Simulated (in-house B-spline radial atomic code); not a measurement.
Inner levels of radon as electrons are removed. A shift is the extra binding of the orbital against the neutral atom ([Xe] 4f14 5d10 6s2 6p6). The density at the nucleus is averaged over the nuclear charge. Computed with an all-electron radial atomic-structure program (B-spline basis): Dirac-Hartree-Fock, average of the configuration, finite nuclei.

```
  ion  configuration  shift of 3s1/2 (eV)  shift of 1s1/2 (eV)  shift of 2s1/2 (eV)  radius of 3s1/2 (bohr)  radius of 1s1/2 (bohr)  radius of 2s1/2 (bohr)  Σ<r²> (bohr²)  change of density at nucleus (bohr⁻³)
Rn69+   [Ne] 3s2 3p5              4885.34              5864.52              5650.78                 0.15245                0.015039                 0.06188        0.22096                               -12090.9
Rn70+   [Ne] 3s2 3p4              5027.35              6104.01              5852.98                 0.15196                0.015037                0.061826        0.19282                               -11903.2
Rn71+   [Ne] 3s2 3p3                    ?                    ?                    ?                       ?                       ?                       ?              ?                                      ?
Rn72+   [Ne] 3s2 3p2               5313.9              6589.31              6261.79                 0.15098                0.015033                0.061715        0.13791                               -11565.3
Rn73+   [Ne] 3s2 3p1                    ?                    ?                    ?                       ?                       ?                       ?              ?                                      ?
Rn74+       [Ne] 3s2              5603.84              7083.04              6676.49                 0.15002                0.015029                0.061602       0.084797                               -11280.5
Rn75+       [Ne] 3s1              5766.69              7325.23              6875.44                 0.14947                0.015028                  0.0616       0.058752                               -71054.9
```

Q: Fill in the row of Rn71+.

A: shift of 3s1/2 (eV): 5170.2; shift of 1s1/2 (eV): 6345.6; shift of 2s1/2 (eV): 6056.65; radius of 3s1/2 (bohr): 0.15147; radius of 1s1/2 (bohr): 0.015035; radius of 2s1/2 (bohr): 0.061771; Σ<r²> (bohr²): 0.16514; change of density at nucleus (bohr⁻³): -11727.8.

Q: Fill in the row of Rn73+.

A: shift of 3s1/2 (eV): 5458.45; shift of 1s1/2 (eV): 6835.12; shift of 2s1/2 (eV): 6468.4; radius of 3s1/2 (bohr): 0.1505; radius of 1s1/2 (bohr): 0.015031; radius of 2s1/2 (bohr): 0.061659; Σ<r²> (bohr²): 0.11113; change of density at nucleus (bohr⁻³): -11416.1.

Cost: 8 timed runs behind this took 0.28 to 1.9 s of wall time each (median 0.42 s), on one thread (processor not recorded).
